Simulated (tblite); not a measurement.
C4H9OSeSi (doublet state).
Numbering: `[CH2:1]=[CH:2][O:3][CH2:4][Se:5][CH2:6][SiH2:7]` (hydrogens: H8, H9 on C1; H10 on C2; H11, H12 on C4; H13, H14 on C6; H15, H16 on Si7)
Bond orders are those of one Lewis drawing.

Computed with GFN2-xTB (tblite), gas phase: L-BFGS steps from a force-field or distance-geometry start until the largest atomic force falls under 0.01 eV/Å.

Step 41: E = -598.6823 eV
```
atom  x, y, z in Å  |  force x, y, z in eV/Å
C1     -2.6353    1.7401    0.8486   -0.072   0.095   0.010
C2     -1.9257    0.7605    1.3723   -0.023   0.022   0.004
O3     -0.7263    0.3402    0.8449   -0.155  -0.127  -0.066
C4     -0.8859   -0.8437    0.1087   -0.031   0.020  -0.037
Se5     0.8857   -1.6507   -0.0895   -0.060   0.065   0.098
C6      1.7117   -0.1827   -1.0838   -0.054   0.005  -0.005
Si7     3.5975   -0.3203   -0.9466    0.113   0.051   0.052
H8     -2.3363    2.2790   -0.0325    0.164  -0.034  -0.018
H9     -3.5527    2.0600    1.3016   -0.094   0.000   0.103
H10    -2.2636    0.2038    2.2463    0.059   0.015  -0.058
H11    -1.5552   -1.5604    0.6118    0.203   0.051  -0.021
H12    -1.2948   -0.6190   -0.8904    0.051  -0.083   0.028
H13     1.3587   -0.2429   -2.1113   -0.028   0.049  -0.069
H14     1.3765    0.7491   -0.6308   -0.102  -0.023   0.028
H15     4.0527    0.0098    0.4031   -0.011  -0.065  -0.029
H16     4.1854    0.5534   -1.9636    0.039  -0.042  -0.020
```

Step 42: E = -598.6861 eV
```
atom  x, y, z in Å  |  force x, y, z in eV/Å
C1     -2.6393    1.7450    0.8509   -0.072   0.121   0.047
C2     -1.9328    0.7645    1.3734   -0.039  -0.125  -0.012
O3     -0.7447    0.3309    0.8381    0.032   0.064  -0.012
C4     -0.8961   -0.8528    0.1102   -0.038   0.008  -0.056
Se5     0.8818   -1.6338   -0.0841    0.066   0.072   0.026
C6      1.7179   -0.1680   -1.0938   -0.041  -0.204   0.151
Si7     3.6019   -0.3126   -0.9374    0.052  -0.040   0.016
H8     -2.3311    2.2797   -0.0276    0.134   0.006  -0.066
H9     -3.5498    2.0702    1.3118   -0.117   0.036   0.089
H10    -2.2652    0.2029    2.2439   -0.005   0.013   0.011
H11    -1.5522   -1.5752    0.6147    0.138  -0.028   0.055
H12    -1.3159   -0.6371   -0.8822    0.028  -0.065  -0.105
H13     1.3750   -0.2462   -2.1180   -0.065   0.031  -0.217
H14     1.3735    0.7627   -0.6594   -0.140   0.123   0.113
H15     4.0781   -0.0024    0.4046   -0.020  -0.035   0.043
H16     4.1913    0.5485   -1.9564    0.088   0.022  -0.084
```

Problem. Estimate the geometry and energy of step 43. (The exact step hangs on the optimiser's Hessian estimate; all steps are aligned on step 42, rigid shifts and turns removed.)

Solution. E = -598.6909 eV, largest force 0.255 eV/Å
```
atom  x, y, z in Å  |  force x, y, z in eV/Å
C1     -2.6366    1.7518    0.8455   -0.014   0.072   0.073
C2     -1.9196    0.7690    1.3529   -0.061  -0.090  -0.071
O3     -0.7385    0.3413    0.7970   -0.047  -0.038  -0.059
C4     -0.8996   -0.8653    0.1015   -0.061   0.083   0.008
Se5     0.8710   -1.6552   -0.0847    0.171   0.181  -0.057
C6      1.7116   -0.1597   -1.0643   -0.150  -0.109   0.091
Si7     3.5991   -0.3138   -0.9316    0.005   0.000  -0.006
H8     -2.3316    2.2942   -0.0316    0.082  -0.009  -0.007
H9     -3.5449    2.0660    1.3209   -0.067   0.046   0.052
H10    -2.2393    0.1921    2.2178   -0.026   0.029   0.027
H11    -1.5562   -1.5714    0.6306    0.159   0.014   0.032
H12    -1.3237   -0.6731   -0.8939    0.015  -0.063  -0.080
H13     1.3576   -0.2063   -2.0951    0.006   0.033   0.037
H14     1.3680    0.7641   -0.5957   -0.056  -0.107  -0.003
H15     4.1016    0.0153    0.3983   -0.033  -0.040   0.009
H16     4.1734    0.5273   -1.9789    0.078  -0.003  -0.045
```

The energy changes by -0.0047 eV. The first-order estimate −F·Δx gives -0.0095 eV and the mean of the old and new forces, exact on a quadratic surface, -0.0045 eV. The step makes an angle of 83° with the force vector and moves no atom by more than 0.064 Å.

The cost below is that of the whole relaxation. Time: 1.0 s wall. Hardware: one thread, Arm Neoverse V2 (aarch64) (shared host).
